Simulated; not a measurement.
Species: Nd XXXVII. Configuration: [Ar] 3d6 (the NIST ground configuration). All-electron calculation, scalar-relativistic Kohn-Sham, PBE, spin-polarised, spherical densities, finite nucleus; open shells are filled with parallel spins first (spin-orbit coupling, left out, can overturn this in heavy ions); Fermi nuclear charge, rms radius 4.9123 fm. Program: a radial shooting solver on a logarithmic mesh with Libxc functionals.

Local quantities along the radius. ELF = 1/(1 + alpha^2) is the electron localisation function; alpha = (tau - tau_W)/tau_unif compares the Pauli kinetic energy density with that of the uniform gas (summed over spins). tau is taken from the large components.

| r (bohr) | ELF | alpha |
|---|---|---|
| 0.001063 | 0.999 | 0.02372 |
| 0.001351 | 0.999 | 0.02417 |
| 0.001717 | 0.999 | 0.02514 |
| 0.002165 | 0.999 | 0.02671 |
| 0.002753 | 0.999 | 0.02925 |
| 0.0035 | 0.999 | 0.03313 |
| 0.004449 | 0.998 | 0.03910 |
| 0.005656 | 0.998 | 0.04847 |
| 0.00719 | 0.996 | 0.06382 |
| 0.00914 | 0.992 | 0.09033 |
| 0.01162 | 0.981 | 0.1393 |
| 0.01465 | 0.949 | 0.2316 |
| 0.01863 | 0.846 | 0.4262 |
| 0.02368 | 0.608 | 0.8028 |
| 0.0301 | 0.372 | 1.298 |
| 0.03827 | 0.339 | 1.395 |
| 0.04865 | 0.514 | 0.9729 |
| 0.06185 | 0.718 | 0.6261 |
| 0.07862 | 0.769 | 0.5484 |
| 0.09915 | 0.614 | 0.7924 |
| 0.126 | 0.323 | 1.449 |
| 0.1602 | 0.366 | 1.315 |
| 0.2037 | 0.682 | 0.6826 |
| 0.259 | 0.808 | 0.4868 |
| 0.3292 | 0.753 | 0.5724 |
| 0.4185 | 0.456 | 1.091 |
| 0.532 | 0.075 | 3.509 |
| 0.6709 | 0.003 | 19.52 |
| 0.8529 | 0.000 | 240.4 |

On this mesh the ELF has minima near r = 0.034, 0.14 bohr, which separate the shells, and maxima near 0.079 (0.77), 0.26 (0.81).

Cost: the run behind this needed 0.15 s on one thread of Arm Neoverse V1. The host was shared, so the time is rough.
